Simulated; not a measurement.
Results of a calculation; reference values are marked as such.
The table gives one normalised radial function P(r) = r R(r) of Rn+ in [Hg] 6p5 (r in bohr). Level of theory: scalar-relativistic Kohn-Sham, XLYP, spin-unpolarised, spherical densities, point nucleus (a radial shooting solver on a logarithmic mesh with Libxc functionals).

| r | P |
|---|---|
| 0.001533 | 0.0000 |
| 0.002498 | 0.0000 |
| 0.004037 | 0.0000 |
| 0.006576 | 0.0001 |
| 0.01063 | 0.0003 |
| 0.01731 | 0.0017 |
| 0.02798 | 0.0092 |
| 0.04558 | 0.0443 |
| 0.07366 | 0.1764 |
| 0.12 | 0.5554 |
| 0.1939 | 1.2022 |
| 0.3159 | 1.6280 |
| 0.5105 | 1.2139 |
| 0.8317 | 0.4298 |
| 1.344 | 0.0583 |
| 2.19 | 0.0019 |
| 3.539 | 0.0000 |
| 5.765 | 0.0000 |
| 9.316 | 0.0000 |
| 15.18 | 0.0000 |

Which n and l does it have? It may be an empty orbital.

Answer. n = 4, l = 3: the number of nodes gives n - l - 1 = 0, the rise at small r (about r^(l+1), flatter next to the nucleus through relativity) gives l, and the extent must fit the shell. The curve is that of 4f. 4f: eigenvalue -225.87 eV, 0 radial nodes, <r> = 0.407 bohr, 90 % of the charge inside 0.639 bohr.

Cost: the run behind this needed 0.25 s of wall time on one thread (processor not recorded).
